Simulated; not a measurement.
All-electron atom: At4+ in [Hg] 6p1 (the NIST ground configuration).

Calculated with a radial shooting solver on a logarithmic mesh with Libxc functionals: Dirac Kohn-Sham, PBE, spin-unpolarised, spherical densities, finite nucleus; open shells fill j = l - 1/2 first; Fermi nuclear charge, rms radius 5.5391 fm.

Energy parts (Ry):
| part | energy |
|---|---|
| total | -45832.3111 |
| kinetic | 54034.8569 |
| electron-nucleus | -116301.5125 |
| Hartree | 17262.9459 |
| exchange-correlation | -828.6013 |

Orbitals (lengths in bohr, moments of r in powers of bohr; r(max) is where P^2 peaks):
orbital,occ.,eigenvalue (Ry),<r^4>,r(max),small-component weight
1s1/2,2,-7034.822,2.957e-07,0.009301,1.06e-01
2s1/2,2,-1276.765,0.00004170,0.05456,2.46e-02
2p1/2,2,-1228.604,0.00002434,0.03964,2.48e-02
2p3/2,4,-1037.527,0.00004101,0.04771,2.15e-02
3s1/2,2,-313.8022,0.001496,0.1536,8.34e-03
3p1/2,2,-291.8336,0.001286,0.1428,8.30e-03
3p3/2,4,-248.7600,0.001886,0.1590,7.36e-03
3d3/2,4,-212.7536,0.001222,0.1231,7.25e-03
3d5/2,6,-203.6947,0.001368,0.1275,7.00e-03
4s1/2,2,-76.24884,0.03196,0.3440,2.92e-03
4p1/2,2,-66.57978,0.03330,0.3409,2.82e-03
4p3/2,4,-55.82258,0.04772,0.3733,2.46e-03
4d3/2,4,-40.09120,0.05333,0.3632,2.26e-03
4d5/2,6,-38.08468,0.05921,0.3728,2.17e-03
4f5/2,6,-17.58701,0.07872,0.3254,1.81e-03
4f7/2,8,-17.10947,0.08315,0.3298,1.78e-03
5s1/2,2,-16.70589,0.6916,0.7372,8.36e-04
5p1/2,2,-13.24604,0.8920,0.7674,7.47e-04
5p3/2,4,-11.05102,1.317,0.8418,6.31e-04
5d3/2,4,-6.10522,2.903,0.9484,4.48e-04
5d5/2,6,-5.81211,3.287,0.9758,4.24e-04
6s1/2,2,-4.21817,19.14,1.663,1.81e-04
6p1/2,1,-3.31795,31.14,1.848,1.43e-04
6p3/2,0,-2.97737,44.26,2.033,1.21e-04

The highest occupied level is 6p1/2 at -45.143 eV. Summed over all electrons, <r^2> = 39.55 bohr^2, which gives a Langevin (diamagnetic) susceptibility term of -31.3 x 10^-6 cm^3/mol. For comparison, the ionisation energy in NIST's Atomic Spectra Database is 50.390 eV (semi-empirical). In exact Kohn-Sham theory the highest level is minus the ionisation energy, but local and semilocal functionals leave it too shallow, through self-interaction and a potential that decays too fast; potentials with the right tail come closer. The electron density at the nucleus is 3.504e+06 e/bohr^3. The density falls to 0.001 e/bohr^3 at r = 3.41 bohr.

Beside tabulated values, note that spin-unpolarised runs miss the spin-polarisation part of the exchange energy of open shells.

The run behind this needed 0.16 s of wall time on one thread (processor not recorded).
